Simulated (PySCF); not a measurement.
Field gradients at the hydrogen positions

Compound: C7H11NO.
Geometry (GFN2-xTB, Å), atoms numbered from 1 in this order:
```
atom  x, y, z in Å
N1     3.323    1.469    0.707
C2     2.524    0.959    0.068
C3     1.461    0.320   -0.700
C4     1.063   -0.986    0.024
C5    -0.339   -1.474   -0.347
C6    -1.435   -0.815    0.492
C7    -1.701    0.638    0.107
C8    -0.450    1.518    0.133
O9     0.411    1.226   -0.953
H10    1.856    0.089   -1.699
H11    1.116   -0.839    1.106
H12    1.806   -1.743   -0.236
H13   -0.526   -1.288   -1.407
H14   -0.380   -2.552   -0.183
H15   -1.157   -0.871    1.548
H16   -2.362   -1.378    0.367
H17   -2.109    0.676   -0.905
H18   -2.440    1.063    0.788
H19   -0.742    2.565   -0.004
H20    0.076    1.434    1.090
```

Level: PBE0/pcSseg-1 (PySCF, non-relativistic); Q(2H) = 0.00286 b; rigid geometry, the same for H and D, with no vibrational averaging.

Question: Rank these positions by the coupling χzz of a deuteron there, largest first.
A. H20 (methylene hydrogen)
B. H11 (methylene hydrogen)
C. H14 (methylene hydrogen)
D. H10 (methine hydrogen)

Answer: C (204 kHz), B (198 kHz), A (193 kHz), D (188 kHz).

Give the electric field gradient Vzz (the principal value of largest size), its asymmetry and the 2H coupling at each hydrogen.

```
atom  bonded to  bond length (Å)  Vzz (au)     η  χzz (kHz)
 H10         C3            1.099    0.2797  0.04        188
 H11         C4            1.093    0.2953  0.04        198
 H12         C4            1.092    0.3023  0.04        203
 H13         C5            1.092    0.3027  0.03        203
 H14         C5            1.092    0.3036  0.03        204
 H15         C6            1.093    0.3007  0.02        202
 H16         C6            1.092    0.3038  0.02        204
 H17         C7            1.092    0.3021  0.03        203
 H18         C7            1.091    0.3058  0.03        205
 H19         C8            1.095    0.2912  0.06        196
 H20         C8            1.096    0.2867  0.09        193
```

A static deuteron (I = 1) shows a doublet split by (3/2)χ, (3/4)χ(1 + η) and (3/4)χ(1 − η) with the field along z, y and x of the gradient. What are these for H13?

With |χ| = 203.4 kHz and η = 0.034: 305, 158 and 147 kHz, to first order and without motion.

The structure is a single GFN2-xTB conformer in the gas phase; no vibrational or solvent corrections. GFN2-xTB bond lengths can be off by several hundredths of an ångström, more for odd bonds, and the gradients follow them. The small basis limits the accuracy of the gradients.

These values come from a run that also computed NMR shieldings. Hardware: one thread of an Arm Neoverse V2 (shared host). Cost: 35 s wall.
